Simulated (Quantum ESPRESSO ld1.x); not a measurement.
Species: the potassium ion K12+. Configuration: [He] 2s2 2p3. All-electron calculation, Dirac Kohn-Sham, PBE, spin-unpolarised, spherical densities, point nucleus; open shells fill j = l - 1/2 first. Program: ld1.x of Quantum ESPRESSO 7.5.

Unscreened Slater integrals over Kohn-Sham orbitals (hartree). Large and small components are both included. Empty in this configuration: 3p1/2, 3p3/2, 3s1/2.

\begin{tabular}{lr}
integral & value \\ \hline
F0(3p3/2,3p3/2) & 1.0298 \\
F2(3p3/2,3p3/2) & 0.51989 \\
F0(3p3/2,3p1/2) & 1.0316 \\
G2(3p3/2,3p1/2) & 0.52045 \\
F0(3p3/2,3s1/2) & 1.0168 \\
G1(3p3/2,3s1/2) & 0.66328 \\
F0(3p3/2,2p3/2) & 1.3626 \\
F2(3p3/2,2p3/2) & 0.34377 \\
G0(3p3/2,2p3/2) & 0.13857 \\
G2(3p3/2,2p3/2) & 0.15119 \\
F0(3p3/2,2p1/2) & 1.3642 \\
G2(3p3/2,2p1/2) & 0.15090 \\
F0(3p1/2,3p1/2) & 1.0334 \\
F0(3p1/2,3s1/2) & 1.0184 \\
G1(3p1/2,3s1/2) & 0.66316 \\
F0(3p1/2,2p3/2) & 1.3666 \\
G2(3p1/2,2p3/2) & 0.15086 \\
F0(3p1/2,2p1/2) & 1.3682 \\
G0(3p1/2,2p1/2) & 0.13952 \\
F0(3s1/2,3s1/2) & 1.0065 \\
F0(3s1/2,2p3/2) & 1.3168 \\
G1(3s1/2,2p3/2) & 0.13629 \\
F0(3s1/2,2p1/2) & 1.3181 \\
G1(3s1/2,2p1/2) & 0.13649 \\
F0(2p3/2,2p3/2) & 2.8757 \\
F2(2p3/2,2p3/2) & 1.3658 \\
F0(2p3/2,2p1/2) & 2.8849 \\
G2(2p3/2,2p1/2) & 1.3651 \\
F0(2p1/2,2p1/2) & 2.8943 \\
\end{tabular}

The calculation behind this needed 0.65 s of wall time on one thread (processor not recorded).
